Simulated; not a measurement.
**Molecular dynamics of BrGe₂H₇**

input.yaml

```yaml
crystal:
  periodic: [false, false, false]
  atoms:
    - { symbol: Ge, position_ang: [-0.26017, 0.042986, 0.026969] }
    - { symbol: Ge, position_ang: [-0.051253, -0.014852, 2.861382] }
    - { symbol: H, position_ang: [-1.139849, -0.171967, 3.932981] }
    - { symbol: H, position_ang: [0.943275, -1.18708, 2.854992] }
    - { symbol: H, position_ang: [0.666136, 1.341935, 2.942399] }
    - { symbol: H, position_ang: [1.265816, 0.147862, 0.344098] }
    - { symbol: H, position_ang: [-0.700136, 1.356366, -0.614618] }
    - { symbol: H, position_ang: [-0.512909, -1.294306, -0.664279] }
    - { symbol: Br, position_ang: [-3.093827, -0.153271, 0.806187] }
    - { symbol: H, position_ang: [-1.219684, -0.067674, 1.53229] }
basis:
  gaussian: { orbitals: def2-SVP }
hamiltonian:
  xc: b3lyp
  dispersion: d4
md:
  timestep: 0.5
  n_steps: 200
  ensemble: nve
  temperature: 100.0
  initial_velocities: maxwell_boltzmann
  seed: 6992
```

Run as:

```bash
$ dft run input.yaml --threads 4 --pin off --max-ram 5120MiB --backend cpu --events-out ev --progress --plain --runs-dir out
```

It starts at the highest image of a converged band. Of that band: Neighbouring images differ by up to 1.3 eV, so the band resolves the path poorly. A vibrational analysis at the climbing image gives one clearly imaginary mode, 740i cm⁻¹: a first-order saddle point.

Output, in part (step lines, the closing report, with atoms numbered from 0):

```
md step     0: t =     0.00 fs  T =   100.0 K  F+E_penalty+E_count = -183175.98718209 eV  E_kin = 0.103408 eV  conserved = -183175.88377409 eV  (26 SCF iters)
md step     1: t =     0.50 fs  T =    98.4 K  F+E_penalty+E_count = -183175.98548250 eV  E_kin = 0.101721 eV  conserved = -183175.88376189 eV  (26 SCF iters)
md step     2: t =     1.00 fs  T =    93.8 K  F+E_penalty+E_count = -183175.98066596 eV  E_kin = 0.096947 eV  conserved = -183175.88371885 eV  (27 SCF iters)
md step     3: t =     1.50 fs  T =    86.8 K  F+E_penalty+E_count = -183175.97343074 eV  E_kin = 0.089780 eV  conserved = -183175.88365112 eV  (27 SCF iters)
md step     4: t =     2.00 fs  T =    78.6 K  F+E_penalty+E_count = -183175.96485852 eV  E_kin = 0.081288 eV  conserved = -183175.88357027 eV  (27 SCF iters)
md step     5: t =     2.50 fs  T =    70.3 K  F+E_penalty+E_count = -183175.95623402 eV  E_kin = 0.072743 eV  conserved = -183175.88349089 eV  (26 SCF iters)
md step     6: t =     3.00 fs  T =    63.2 K  F+E_penalty+E_count = -183175.94881748 eV  E_kin = 0.065390 eV  conserved = -183175.88342759 eV  (25 SCF iters)
md step     7: t =     3.50 fs  T =    58.2 K  F+E_penalty+E_count = -183175.94361379 eV  E_kin = 0.060222 eV  conserved = -183175.88339198 eV  (26 SCF iters)
[... lines left out ...]
Total energy: -183177.64983538 eV, -6731.6544691799 hartree
Atom 0 at    -0.843987     0.016734    -0.364099 Å, force     4.463403     0.496210    -1.983923 eV/Å
Atom 1 at     0.111229    -0.072239     3.473608 Å, force     0.069188    -0.359169    -0.396523 eV/Å
Atom 2 at    -0.063730    -0.359458     4.962619 Å, force     0.053867     0.227614     0.271715 eV/Å
Atom 3 at     1.337771     0.762945     3.091575 Å, force     0.139036     0.197350     0.252871 eV/Å
Atom 4 at    -1.132137     0.611384     2.872124 Å, force     0.087401    -0.131530     0.179200 eV/Å
Atom 5 at    -0.118981     1.209806     0.307794 Å, force     0.192620    -0.170985    -0.089564 eV/Å
Atom 6 at    -0.989179     0.374436    -1.860928 Å, force    -0.008387    -0.211876     0.027641 eV/Å
Atom 7 at    -0.082922    -1.313007    -0.112388 Å, force    -0.047628     0.214220    -0.177976 eV/Å
Atom 8 at    -2.711329    -0.073471     0.582797 Å, force    -4.718199    -0.366604     2.017497 eV/Å
Atom 9 at     0.389894    -1.460208     2.839947 Å, force    -0.231302     0.104770    -0.100937 eV/Å
Dipole moment:     0.102196     0.012071    -0.086919 e Å
```

The steps, from the saved trajectory:

```
time (fs)  T (K)  potential energy less start (eV)  conserved less start (meV/atom)
        0    100                             0.000                             0.00
        3     63                             0.038                             0.03
        6     67                             0.034                             0.02
        9     59                             0.043                             0.02
       12     46                             0.056                             0.04
       15     89                             0.011                             0.00
       18     76                             0.025                             0.03
       21    102                            -0.002                             0.02
       24    119                            -0.019                             0.01
       27    106                            -0.006                             0.04
       30    151                            -0.052                             0.01
       33    160                            -0.062                             0.03
       36    216                            -0.120                             0.02
       39    287                            -0.194                             0.01
       42    325                            -0.232                             0.04
       45    419                            -0.330                             0.01
       48    482                            -0.395                             0.03
       51    577                            -0.493                             0.03
       54    721                            -0.642                             0.01
       57    839                            -0.764                             0.04
       60   1022                            -0.954                             0.01
       63   1195                            -1.132                             0.02
       66   1364                            -1.307                             0.03
       69   1559                            -1.509                             0.00
       72   1686                            -1.639                             0.02
       75   1830                            -1.789                             0.01
       78   1953                            -1.916                             0.00
       81   2015                            -1.981                             0.02
       84   2083                            -2.051                             0.00
       87   2069                            -2.036                             0.01
       90   2020                            -1.985                             0.01
       93   1948                            -1.911                             0.00
       96   1817                            -1.775                             0.03
       99   1730                            -1.685                             0.02
```

All steps were run. The conserved energy stayed within 0.042 meV per atom of its start (net change 0.014 meV per atom), so the integration is sound. The kinetic energy rose, since the run started high on the potential surface and went downhill. It ends in pieces (BrGeH3 + GeH4), so much of that is their flight and rotation, not heat. A run of 0.1 ps of so small a system gives no equilibrium averages. The orbitals stay closed-shell, which can raise the energy where a bond breaks towards radicals; this wasn't checked here.

Between its relaxed ends the band would form Ge1–Br9, Ge2–H10 and break Ge1–Ge2, Br9–H10. These pairs go: Ge1–Br9 2.95 → 2.10 Å, Ge2–H10 1.77 → 1.55 Å, Ge1–Ge2 2.84 → 3.96 Å, Br9–H10 2.01 → 4.08 Å. In the last frame they stand as after the step (other bonds may differ from the relaxed reactants and products). Also parted: Ge1–H10 1.79 → 3.74 Å. It ends as BrGeH3 + GeH4. Pairs count as bonded within 1.25 times the sum of covalent radii (0.12 Å more for H–H).

Last frame:

```xyz
10
Properties=species:S:1:pos:R:3
Ge -0.844 0.017 -0.364
Ge 0.111 -0.072 3.474
H -0.064 -0.359 4.963
H 1.338 0.763 3.092
H -1.132 0.611 2.872
H -0.119 1.210 0.308
H -0.989 0.374 -1.861
H -0.083 -1.313 -0.112
Br -2.711 -0.073 0.583
H 0.390 -1.460 2.840
```

Time of the run: 9.6 min on 4 threads of Arm Neoverse V1, with other jobs on the host, peak memory 0.4 GiB.
